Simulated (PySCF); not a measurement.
**Radial density of Cf⁸⁴⁺ (californium, charge +84)**

M06-2X, [Ne] 3s2 3p2, high-spin 3P determinant. Computed with PySCF 2.14 in an even-tempered Gaussian basis (16 s from 32 bohr⁻², ratio 2.5; 10 p from 41 bohr⁻², ratio 2.5; 4 d from 150 bohr⁻², ratio 2.7; 4 f from 230 bohr⁻², ratio 2.7), with the non-relativistic Hamiltonian (point nucleus).

```tsv
r (bohr)	4πr²ρ (e/bohr)	4πr²(ρα − ρβ)
0.000235	0.4499	0.0000
0.000395	1.233	0.0000
0.000664	3.310	0.0000
0.00112	8.570	0.0002
0.00188	20.88	0.0019
0.00316	45.97	0.0145
0.00532	85.42	0.0973
0.00894	120.8	0.5468
0.0150	118.6	2.3310
0.0253	113.4	6.0599
0.0426	152.5	5.0923
0.0716	86.31	0.6170
0.120	41.26	17.6210
0.202	13.88	6.1435
0.341	0.1978	0.0670
```

A non-relativistic calculation at this Z misses sizeable relativistic shifts. Spin-orbit coupling is strong in this species (close to jj coupling), so the high-spin LS determinant is a model state, not a physical level.
